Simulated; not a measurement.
C2H5OSi (`C=C[SiH2][O]`) radical. Charge 0, multiplicity 2. The geometry is a stationary point of PBE0-D4/def2-TZVP. It is one conformer, not always the lowest.

```xyz
9

C     0.761   -1.096   -0.798
C     0.735   -0.123    0.110
Si   -0.830    0.794    0.474
O    -1.266    0.786    2.072
H     1.668   -1.643   -1.040
H    -0.133   -1.388   -1.344
H     1.652    0.131    0.639
H    -0.690    2.275    0.305
H    -1.897    0.264   -0.418
```

(1) What is the dipole moment at PBE/def2-TZVPP? (Estimate.)

(2) And with r2SCAN, B3LYP, ωB97M-V? (Estimate.)

(3) Give the Mulliken charges with PBE, ωB97M-V, B3LYP in def2-TZVPP. (Best estimate.)

## Answers

(1) Computed: 2.64 D, with components (1.38, -0.55, -2.19) D in this frame, pointing from negative to positive charge.

(2) The program gave: r2SCAN 2.46 D, B3LYP 2.44 D, ωB97M-V 2.31 D.

(3) The calculation gave: 
```json
{"atom": "C1", "PBE": "-0.16", "ωB97M-V": "-0.16", "B3LYP": "-0.18"}
{"atom": "C2", "PBE": "-0.17", "ωB97M-V": "-0.25", "B3LYP": "-0.22"}
{"atom": "Si3", "PBE": "0.47", "ωB97M-V": "0.48", "B3LYP": "0.56"}
{"atom": "O4", "PBE": "-0.31", "ωB97M-V": "-0.31", "B3LYP": "-0.33"}
{"atom": "H5", "PBE": "0.11", "ωB97M-V": "0.11", "B3LYP": "0.12"}
{"atom": "H6", "PBE": "0.09", "ωB97M-V": "0.10", "B3LYP": "0.10"}
{"atom": "H7", "PBE": "0.09", "ωB97M-V": "0.10", "B3LYP": "0.10"}
{"atom": "H8", "PBE": "-0.03", "ωB97M-V": "-0.02", "B3LYP": "-0.06"}
{"atom": "H9", "PBE": "-0.08", "ωB97M-V": "-0.05", "B3LYP": "-0.09"}
```

B3LYP here is the variant with VWN-RPA as its local correlation; programs differ in this.

Wall-clock times of runs on this molecule (9 atoms): PBE0-D4/def2-TZVPP single point, 8.5 s; B97M-V/def2-TZVPP single point, 26 s; wB97M-V/def2-TZVPP single point, 34 s; PBE0-D4/def2-TZVP vibrational analysis, 92 s; PBE0-D4/def2-TZVP relaxation, 1.7 min. They ran on 4 threads of Arm Neoverse V1. The hosts were shared, so the times are rough. The program was a development build.
